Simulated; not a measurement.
Input:
A basis named .json is the Basis Set Exchange file of that set.

Input:
```yaml
crystal:
  periodic: [false, false, false]
  atoms:
    - {symbol: Se, position_ang: [-0.00497822, -0.00918719, 0.17570820]}
    - {symbol: Cl, position_ang: [1.57845378, 1.84451912, -0.03516462]}
    - {symbol: Cl, position_ang: [-1.56849733, -1.82614473, -0.31625177]}
basis:
  gaussian:
    orbitals: def2-QZVPPD.json
    fitting: {mean_field: def2-universal-jkfit, correlation: def2-QZVPPD-RIFIT.json}
total_charge: -1
magnetization: {spin_polarized: true, initial_magnetization: 1}
correlation: {method: mp2, electrons: outside_noble_gas}
```

Problem. Which total energy does the run end on?

Solution. -3319.60279 Eh (RI-MP2/def2-QZVPPD). The basis has 256 functions.
